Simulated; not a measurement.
**Worked example: Sc(CH3)2F + B(OH)F2 → Sc(CH3)2(OH) + BF3**

Species: Sc(CH3)2F, singlet; B(OH)F2 (difluorohydroxyborane), singlet; Sc(CH3)2(OH), singlet; BF3 (boron trifluoride) `FB(F)F`, singlet. The partners trade F for OH: Sc–F and B–OH bonds give way to Sc–OH and B–F.

Shapes, held fixed at every level: PBE0-D4/def2-TZVP. Flexible molecules stand in one conformer, not always the lowest. Programs: an electronic-structure code. Electronic energies: no zero-point or thermal term.

At CCSD(T)/def2-TZVPP; 1 Eh = 2625.50 kJ/mol:

```
     species  energy (Eh)
   Sc(CH3)2F  -939.573399
     B(OH)F2  -300.191579
Sc(CH3)2(OH)  -915.546628
         BF3  -324.202904
```

**Question.** Work out ΔE of the reaction at this level.

**Answer.** 
1. Products less reactants: (-915.546628) + (-324.202904) − [(-939.573399) + (-300.191579)] = 0.015446 Eh = +40.6 kJ/mol.

Other levels give +38.8 (MP2/def2-TZVPP) to +50.5 kJ/mol (SPW92/def2-TZVPP). No measured value is set beside it here. Outer-core shells of Sc are correlated, in sets that cover them unevenly.

Time and hardware: 18 timed runs behind this (inputs of 4 to 11 atoms) needed 0.25 s to 2.4 min of wall time each (median 2.3 s), on 4 threads of various Arm Neoverse and Intel Xeon processors. The hosts were shared, so the times are rough. The program was a development build.
